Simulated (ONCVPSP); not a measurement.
Pseudopotential generation for europium: ONCV, Wu-Cohen, scalar-relativistic.

ONCVPSP 4.0.1 was run on this input:

```
# ATOM AND REFERENCE CONFIGURATION
# atsym  z   nc   nv     iexc    psfile
  Eu 63.00   10    3  -118130      upf
#
#   n    l    f
    1    0    2.00
    2    0    2.00
    2    1    6.00
    3    0    2.00
    3    1    6.00
    3    2   10.00
    4    0    2.00
    4    1    6.00
    4    2   10.00
    4    3    7.00
    5    0    2.00
    5    1    6.00
    6    0    2.00
#
# PSEUDOPOTENTIAL AND OPTIMIZATION
# lmax
    2
#
#   l,   rc,      ep,       ncon, nbas, qcut
    0    2.30    0.00    3    6    4.90
    1    2.60    0.00    4    7    4.30
    2    2.55    0.23    4    7    3.80
#
# LOCAL POTENTIAL
# lloc, lpopt,  rc(5),   dvloc0
    4    5    2.00    4.00
#
# VANDERBILT-KLEINMAN-BYLANDER PROJECTORs
# l, nproj, debl
    0    2    1.70
    1    2    1.20
    2    2    0.50
#
# MODEL CORE CHARGE
# icmod, fcfact, rcfact
    0    0.00    0.00
#
# LOG DERIVATIVE ANALYSIS
# epsh1, epsh2, depsh
   -3.00    5.00    0.02
#
# OUTPUT GRID
# rlmax, drl
    6.00    0.01
#
# TEST CONFIGURATIONS
# ncnf
    4
# nvcnf
#   n    l    f
    3
    5    0    2.00
    5    1    6.00
    6    0    1.00
#
    3
    5    0    2.00
    5    1    6.00
    6    0    0.00
#
    3
    5    0    2.00
    5    1    6.00
    6    0    1.50
#
    4
    5    0    2.00
    5    1    6.00
    6    0    0.00
    6    1    1.00
#
```

Command:

```bash
oncvpsp.x < Eu.dat > Eu.out
```

The program printed (shortened: citation, most of the input echo, consistency checks and plot data are left out):

```
ONCVPSP  (Optimized Norm-Conservinng Vanderbilt PSeudopotential)
scalar-relativistic version 4.0.1

LXC   Exchange
LXC     Wu & Cohen (GGA)
LXC   Correlation
LXC     Perdew, Burke & Ernzerhof (GGA)
LXC     [1] J. P. Perdew, K. Burke, and M. Ernzerhof,  Phys. Rev. Lett. 77, 3865 (1996)

sratom123: lschfb convergence ERROR n,l,iter=   4   3   4
```

The run stopped because the all-electron bound-state solver failed for one shell.

The run took about 0.06 s on one core of a shared server CPU.
